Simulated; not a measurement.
Species: Cr2+. Configuration: [Ar] 3d4. Calculated with a radial shooting solver on a logarithmic mesh with Libxc functionals: scalar-relativistic Kohn-Sham, SCAN, spin-polarised, spherical densities, finite nucleus; open shells are filled with parallel spins first; meta-GGA in the generalised Kohn-Sham scheme; Fermi nuclear charge, rms radius 3.6452 fm.

Normalised radial functions P(r) = r R(r), r in bohr:

r,2p up,3s down
0.008942,0.0321,0.1895
0.01016,0.0407,0.2083
0.01164,0.0522,0.2292
0.01323,0.0659,0.2493
0.01516,0.0842,0.2708
0.01723,0.1057,0.2904
0.01974,0.1342,0.3098
0.02244,0.1675,0.3257
0.02571,0.2109,0.3387
0.02922,0.2609,0.3457
0.03347,0.3251,0.3459
0.03804,0.3974,0.3372
0.04359,0.4883,0.3164
0.04954,0.5881,0.2839
0.05675,0.7097,0.2338
0.06451,0.8384,0.1708
0.0739,0.9895,0.0864
0.08399,1.1421,-0.0086
0.09623,1.3095,-0.1226
0.1094,1.4659,-0.2376
0.1253,1.6214,-0.3601
0.1424,1.7477,-0.4662
0.1632,1.8483,-0.5561
0.1854,1.8998,-0.6058
0.2125,1.8982,-0.6082
0.2415,1.8378,-0.5527
0.2766,1.7104,-0.4263
0.3144,1.5369,-0.2456
0.3602,1.3087,0.0019
0.4094,1.0717,0.2690
0.4691,0.8172,0.5612
0.5331,0.5966,0.8131
0.6108,0.3980,1.0224
0.6942,0.2515,1.1431
0.7953,0.1425,1.1753
0.9039,0.0760,1.1191
1.036,0.0348,0.9853
1.177,0.0149,0.8154
1.348,0.0053,0.6190
1.533,0.0016,0.4443
1.756,0.0004,0.2855
1.996,0.0001,0.1731
2.286,0.0000,0.0915
2.599,0.0000,0.0449
2.977,0.0000,0.0185
3.384,0.0000,0.0070
3.877,0.0000,0.0021
4.406,0.0000,0.0006
5.048,0.0000,0.0001
5.737,0.0000,0.0000
6.573,0.0000,0.0000
7.471,0.0000,0.0000
8.559,0.0000,0.0000

2p up: eigenvalue -587.95 eV, 0 radial nodes, <r> = 0.260 bohr, 90 % of the charge inside 0.427 bohr. 3s down: eigenvalue -94.399 eV, 2 radial nodes at r = 0.0831, 0.360 bohr, <r> = 0.901 bohr, 90 % of the charge inside 1.35 bohr.

Empty levels of this run are not shown, since the potential may be unsettled where no density lies.

Time and hardware: the calculation behind this took 0.26 s of wall time on one thread (processor not recorded).
